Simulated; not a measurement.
The numbers below are computed, except where a source is named.
All-electron atom: Sc2+ in [Ar] 3d1. Code: a radial shooting solver on a logarithmic mesh with Libxc functionals. Model: scalar-relativistic Kohn-Sham, TASK exchange with Perdew-Wang LDA correlation, spin-polarised, spherical densities, finite nucleus; open shells are filled with parallel spins first; meta-GGA in the generalised Kohn-Sham scheme; Fermi nuclear charge, rms radius 3.5459 fm.

Radial electron density D(r) = 4 pi r^2 rho(r):

```
   r/bohr * D(r) (the largest magnitude, 26.2, reaches the edge; | marks zero)
 0.004413 |  *
 0.004976 |  *
 0.005656 |   *
 0.006377 |    *
  0.00719 |      *
 0.008171 |       *
 0.009213 |         *
  0.01047 |           *
  0.01181 |             *
  0.01331 |                *
  0.01513 |                   *
  0.01706 |                       *
  0.01923 |                           *
  0.02186 |                               *
  0.02465 |                                   *
  0.02801 |                                       *
  0.03158 |                                           *
  0.03561 |                                              *
  0.04047 |                                                 *
  0.04563 |                                                   *
  0.05186 |                                                   *
  0.05848 |                                                  *
  0.06593 |                                                *
  0.07494 |                                             *
  0.08449 |                                          *
  0.09526 |                                       *
   0.1083 |                                      *
   0.1221 |                                      *
   0.1387 |                                        *
   0.1564 |                                           *
   0.1764 |                                               *
   0.2005 |                                                    *
    0.226 |                                                      *
   0.2548 |                                                      *
   0.2896 |                                                  *
   0.3266 |                                            *
   0.3712 |                                   *
   0.4185 |                           *
   0.4718 |                    *
   0.5363 |               *
   0.6046 |             *
   0.6872 |              *
   0.7748 |                *
   0.8736 |                  *
   0.9929 |                  *
    1.119 |                *
    1.262 |             *
    1.435 |          *
    1.617 |      *
    1.838 |   *
    2.073 |  *
    2.337 |*
    2.656 |*
    2.995 *
    3.377 *
    3.838 *
    4.327 *
    4.918 *
    5.545 *
```

D(r) has 3 maxima, at r = 0.0502, 0.239, 0.946 bohr, and minima at 0.115, 0.609 bohr, inside which lie 2.14, 10.37 electrons.

The run behind this took 0.15 s of wall time on one thread (processor not recorded).
